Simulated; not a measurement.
Q: Coulomb parameter of the 5f shell of the curium ion Cm3+ in the model configuration [Rn] 5f5.5 6d1.5, as a second difference U = [E(n + 0.25) + E(n - 0.25) - 2 E(n)] / (0.25)^2 with all orbitals relaxed. "Bare": the charge of the atom changes with n. "Screened": the 6d shell takes up the change at fixed total charge, which measures U(5f,5f) + U(6d,6d) - 2 U(5f,6d). Method: scalar-relativistic Kohn-Sham, SCAN, spin-unpolarised, spherical densities, finite nucleus; meta-GGA in the generalised Kohn-Sham scheme; Fermi nuclear charge, rms radius 5.8153 fm; computed with a radial shooting solver on a logarithmic mesh with Libxc functionals. Estimate both.

A: U(bare) = 15.104 eV, U(screened by 6d) = 2.868 eV, against the Slater integral F0(5f,5f) = 21.614 eV with frozen orbitals.

Timing: 5 timed runs behind this needed 0.23 to 0.3 s of wall time each (median 0.23 s), on one thread (processor not recorded).
